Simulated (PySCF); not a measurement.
**Astatine: a sound run and one with changed settings**

Sound run: At [Xe] 4f14 5d10 6s2 6p5, At⁺ [Xe] 4f14 5d10 6s2 6p4. Computed with PySCF 2.14 in cc-pVTZ-PP with ECP60MDF (5s4p3d1f, 39 functions), with scalar relativity through the core potential. The sound run starts from symmetry-adapted Hartree-Fock orbitals and uses a fine grid where one is needed.

Changed run: 6 angular points. This setting is unsound on purpose.

```
species  method  sound run (hartree)  changed run (hartree)  converged
     At     UHF           -261.36006             -261.36006        yes
     At    MN15           -261.93158             -262.66992        yes
     At    TPSS           -262.38733             -266.26865        yes
    At⁺     UHF           -261.02801             -261.02801        yes
    At⁺    MN15           -261.56609             -262.13055        yes
    At⁺    TPSS           -262.02007             -265.31584        yes
```

Ionisation energy of At:

```tsv
method	sound run (eV)	changed run (eV)
UHF	9.036	9.036
```

A coarse angular grid integrates products of high-l functions wrongly, so density functionals can shift, and the SCF can exploit the error; Hartree-Fock and MP2 need no grid.

For comparison, NIST gives 9.318 eV between the lowest levels.

Time and hardware: 16 of the runs behind this (PySCF) took 0.01 to 1.1 s of wall time each (median 0.11 s), on one thread of AMD EPYC 9R14. The hosts were shared with other jobs. Work shared with other runs, such as the integrals, isn't counted.
